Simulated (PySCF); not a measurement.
Compound: C3H10PSi2 (doublet state).
Numbering: `[H]/[C:1]=[CH:2]\[CH2:3][Si@H:4]([SiH3:5])[PH2:6]` (hydrogens: H7 on C1; H8 on C2; H9, H10 on C3; H11 on Si4; H12, H13, H14 on Si5; H15, H16 on P6)

Cartesian coordinates in Å at the GFN2-xTB level; atoms count from 1:
```xyz
16
C3H10PSi2 angstrom
C     -2.1521   -1.3388    0.8865
C     -1.8829   -0.2405    0.2674
C     -1.1666   -0.1097   -1.0613
Si     0.5921    0.5978   -0.7567
Si     1.9177   -0.9876    0.3246
P      0.2066    2.5133    0.3656
H     -2.0271   -2.3884    0.7586
H     -2.1513    0.7233    0.6939
H     -1.7438    0.5607   -1.6993
H     -1.1095   -1.0798   -1.5533
H      1.1007    1.0467   -2.0697
H      3.2972   -0.5225    0.4980
H      1.4068   -1.3043    1.6612
H      1.9774   -2.2409   -0.4309
H      0.1848    1.9302    1.6198
H      1.5424    2.8492    0.4842
```

The hyperfine couplings belong to this conformer and change with its torsions.

Theory: UKS B3LYP, pcH-1 on C H P Si, non-relativistic, mean-field spin-orbit, GIAO (PySCF 2.14.0). Geometry: GFN2-xTB, one conformer, isolated molecule. Couplings are sensitive to structure, and on GFN2-xTB geometries they can be far from those on DFT ones. No stability test was run, so a lower SCF solution isn't excluded.

Break the g tensor into its mass correction, gauge correction and orbital-Zeeman/spin–orbit terms.

```json
{"Δg (ppm)": "relativistic mass correction", "1": "-146", "2": "-146", "3": "-146"}
{"Δg (ppm)": "gauge correction", "1": "32", "2": "10", "3": "-29"}
{"Δg (ppm)": "orbital Zeeman/spin–orbit", "1": "-460", "2": "82", "3": "549"}
{"Δg (ppm)": "total", "1": "-574", "2": "-55", "3": "374"}
```

So g = 2.00175, 2.00226, 2.00269 and g_iso = 2.00223; the tensor is rhombic: the two nearest values differ by 45 % of g3 − g1. Axes: g1 points within 8° of the C1–H7 bond and g2 points within 5° of the C2–C3 bond.

What are the electron Larmor frequencies g μB B/h along the three axes at 350 mT?

9.8059, 9.8085, 9.8106 GHz for g1, g2 and g3, a range of 4.6 MHz.

At 9.68 GHz, how far is the centre of the isotropic spectrum from where a free electron (g = 2.002319) resonates?

B = hν/(g μB) with μB/h = 13.99624 MHz/mT gives 345.41 mT for the free electron and 345.42 mT at g_iso, 0.01 mT higher.

What effective moment and Curie constant follow for a powder?

With the mean of g² = 4.0089 and S(S+1) = 0.75: μ_eff = √(⟨g²⟩S(S+1)) = 1.734 μB and χT = 0.12505·⟨g²⟩·S(S+1) = 0.376 cm³ K/mol (cgs; spin-Hamiltonian part alone).

In a frozen sample, at which fields do the three g values resonate at 9.5, 34, 94 and 263 GHz (hyperfine left aside), and which band first spreads them over more than twice a line width of 0.5 mT?

```
band    GHz  B(g3) mT  B(g2) mT  B(g1) mT  spread mT
   X    9.5    338.92    338.99    339.08       0.16
   Q   34.0   1212.98   1213.24   1213.55       0.57
   W   94.0   3353.53   3354.25   3355.12       1.59
   J  263.0   9382.74   9384.75   9387.19       4.44
```

The spread grows in proportion to the frequency. W band is the first where it exceeds 1.0 mT.

The Mulliken spin populations are largest on C1 (+1.04), C2 (-0.17) and C3 (+0.08). No atom but C1 exceeds +0.15.

The HOMO–LUMO gaps are 6.00 eV among the α and 4.83 eV among the β orbitals.

Hardware: Arm Neoverse V1, one thread, shared host with 32 logical CPUs at a one-minute load of 13. Cost: 84 s (with the writing of density and orbital grids), 0.97 GiB resident at most.
